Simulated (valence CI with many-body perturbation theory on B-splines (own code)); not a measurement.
Results of a calculation; reference values are marked as such.
# Fr47+ in three bases

Level of theory: valence CI with perturbative core correlation (CI+MBPT): four valence electrons over a frozen Dirac-Fock core [Kr], a basis of 7 s, 7 p, 8 d, 6 f, 4 g, 1 h functions for each j, with the one-electron correlation potential Σ1, the two-electron term Σ2, the three-electron term Σ3, Breit, model QED; selected CI, second order for the rest, scaled by the run's own slope (own B-spline code, finite nucleus).

The last digits are not significant, and no measured levels were compared; by estimate large intervals hold to a few tenths of a per cent, small ones and those within an open d or f shell to about a per cent. Only levels of the ground parity were solved; by the run's estimate the other parity begins above the list, which can be wrong where configurations are misplaced.

The reference run has the lowest level (4d3/2^4) J=0 and an ionisation energy of 2565.54 eV. Its largest variational space holds 18545 state functions.

Levels are named by their leading jj configuration (3d3/2^4 stands for four electrons in 3d with j = 3/2), which in mixed levels can hold well under half, so a name can repeat and another be missing. Letters in brackets count levels of one name in rising energy.

Changed runs:
A. basis 6 s, 6 p, 5 d, 5 f, 1 g
B. basis 5 s, 5 p, 4 d, 4 f

Excitation energies of the reference run in cm⁻¹, and shifts in cm⁻¹:

```tsv
Level	Reference	A	B
(4d3/2^3 4d5/2) J=1	312835	-252	-522
(4d3/2^3 4d5/2) J=4	363529	-24	+243
(4d3/2^3 4d5/2) J=2	374183	-102	+324
(4d3/2^3 4d5/2) J=3	386430	-66	+446
(4d3/2^2 4d5/2^2) J=0 [a]	660936	-279	-632
(4d3/2^2 4d5/2^2) J=2 [a]	661024	-289	-321
(4d3/2^2 4d5/2^2) J=4 [a]	675218	-246	-291
(4d3/2^2 4d5/2^2) J=3 [a]	680148	-289	-242
(4d3/2^2 4d5/2^2) J=5	698105	-143	+146
(4d3/2^2 4d5/2^2) J=6	712653	-52	+410
(4d3/2^2 4d5/2^2) J=1	715329	-145	+369
(4d3/2^2 4d5/2^2) J=3 [b]	727278	-80	+634
Ionisation energy (eV)	2565.54	-0.07	-0.15
```

Time and hardware: 3 timed runs behind this took 28 to 45 s of wall time each, on one thread of Arm Neoverse V2. The hosts were shared with other jobs, which can slow a run.
